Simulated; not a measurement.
All-electron atom: the chromium ion Cr22+ in [He].

All-electron calculation, scalar-relativistic Kohn-Sham, BLYP, spin-polarised, spherical densities, finite nucleus; Fermi nuclear charge, rms radius 3.6452 fm. Program: a radial shooting solver on a logarithmic mesh with Libxc functionals.

Energy parts (hartree):
total: -565.36755
kinetic: 574.03144
electron-nucleus: -1154.38880
Hartree: 29.86816
exchange-correlation: -14.87835

Orbitals (lengths in bohr, moments of r in powers of bohr; <r^-3> diverges for s and p1/2; r(90%) holds 90 % of the orbital's charge):
orbital  occ.  eigenvalue (hartree)  <r^-3>  r(90%)
1s          2             -269.7558       -   0.112

The highest occupied level is 1s at -7340.4 eV. The electron density at the nucleus is 1.057e+04 e/bohr^3 (large components only).

Cost: the calculation behind this took 0.06 s of wall time on one thread (processor not recorded).
